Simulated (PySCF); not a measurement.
The aim was a calculation of methylamine (CH₅N), singlet, geometry from GFN2-xTB with HF/6-311G** run with PySCF.

PySCF was given this input:
```python
from pyscf import gto, scf

mol = gto.Mole()
mol.atom = '''
C     0.06015742    0.70059241   -0.00131411
N     0.03966195   -0.75172453    0.00299697
H    -0.93451955    1.16943137   -0.01795391
H    -0.46398692   -1.09295311    0.81518120
H    -0.43905591   -1.09816464   -0.82195807
H     0.61294631    1.03728935   -0.87767727
'''
mol.basis = '6-311g**'
mol.charge = 0
mol.spin = 0
mol.verbose = 5
mol.build()

mf = scf.RHF(mol)
mf.kernel()
```

The log (banner, timings and long lists left out):

```
Traceback (most recent call last):
  File "input.py", line 16, in <module>
  File "site-packages/pyscf/gto/mole.py", line 2604, in build
  File "site-packages/pyscf/gto/mole.py", line 2392, in nelec
RuntimeError: Electron number 17 and spin 0 are not consistent
Note mol.spin = 2S = Nalpha - Nbeta, not 2S+1
```

**Question.** Find the mistake and give the fix.

**Answer.** The line of atom 6 (H) was lost. The program stops before any SCF cycle: `RuntimeError: Electron number 17 and spin 0 are not consistent`. Mend: put the missing hydrogen line back.
```diff
 mol.atom = '''
-C     0.06015742    0.70059241   -0.00131411
-N     0.03966195   -0.75172453    0.00299697
-H    -0.93451955    1.16943137   -0.01795391
-H    -0.46398692   -1.09295311    0.81518120
-H    -0.43905591   -1.09816464   -0.82195807
-H     0.61294631    1.03728935   -0.87767727
+    C     0.060157    0.700592   -0.001314
+    N     0.039662   -0.751725    0.002997
+    H    -0.934520    1.169431   -0.017954
+    H    -0.463987   -1.092953    0.815181
+    H    -0.439056   -1.098165   -0.821958
+    H     0.586038    1.042914    0.889314
+    H     0.612946    1.037289   -0.877677
 '''
```
The mended run converges to -95.24195 Eh.
